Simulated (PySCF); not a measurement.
# Telling isomers of C₅H₅FO apart by NMR

[PySCF: spin–spin couplings from B3LYP/pcJ-1 (spin–dipole term left out of most H,H and C,H couplings); NMR shieldings at PBE0/pcSseg-1/GIAO; structure optimised with GFN2-xTB; one computed conformer; gas phase; no relativistic terms; fast rotation and ring inversion assumed for equivalent nuclei]

Shifts are taken against calculated references (same method and geometry level): $^{1}$H (σ = 31.72 ppm), $^{13}$C (σ = 186.93 ppm) vs TMS. Multiplet labels drop J under 1 Hz and among equivalent protons, and merge close values. Unscaled 3J(H,H) run several per cent high. Vicinal couplings that depend on rotamer populations or ring flexing (ring, CH–CH, X–H and H–F types) are those of the one conformer. One-bond C–F couplings are unscaled and too large by tens of Hz. Shifts are as computed. Against solution values, carbons near 30 ppm lie about +3 ppm off and those near 130 ppm about +5 ppm. Of 1211 compounds with measured shifts, 218 miss one by over three times the rms of a fit or turn the order of signals round; such compounds aren't used in these exercises. Across acyclic CH2–CH2 and CH–CH2 bonds, 3J(H,H) assumes equally populated rotamers.

(1) Tabulate the signals of `C=CC(=O)/C=C\F`, `O=CC#CCCF` and their relative energies.

(2) What is the quickest way to tell C=CC(=O)/C=C\F from O=CC#CCCF?

## Answers

(1) 
```tsv
SMILES	carbon types	δC	δH	E rel. (kcal/mol)
C=CC(=O)/C=C\F	1×C 3×CH 1×CH2	188.4, 165.7, 141.1, 140.5, 121.4	7.39 (ddd, 1H), 7.21 (dd, 1H), 7.06 (ddd, 1H), 6.23 (ddd, 1H), 5.63 (dd, 1H)	0.0
O=CC#CCCF	2×C 1×CH 2×CH2	180.7, 104.3, 87.5, 86.2, 25.0	9.56 (t, 1H), 4.95 (dt, 2H), 2.79 (dtd, 2H)	21.0
```

Energies are electronic energies at PBE0/pcSseg-1 on these geometries, without zero-point or thermal terms, each for the one conformer computed, which needn't be the lowest.

(2) Both give the same number of carbon signals, but DEPT or the intensities differ. The first has a ketone carbonyl carbon (C) at 188.4 ppm, the second an alkyne carbon (C) at 104.3 ppm. Their most deshielded carbons lie at 188.4 and 180.7 ppm. In the proton spectra the most deshielded non-exchanging signals are 7.39 (ddd, J = 17.9, 11.4, 3.3 Hz, 1H) and 9.56 (t, J = 1.2 Hz, 1H).

Wall times with 12 atoms in the input: PBE0/pcSseg-1 NMR shielding (2 runs), 13 to 20 s each; B3LYP/pcJ-1 indirect spin-spin coupling (2 runs), 38 to 43 s each. They ran on one thread of Arm Neoverse V2 (where recorded). Each time covers all that its run computed. Some hosts were shared, so the times are rough.
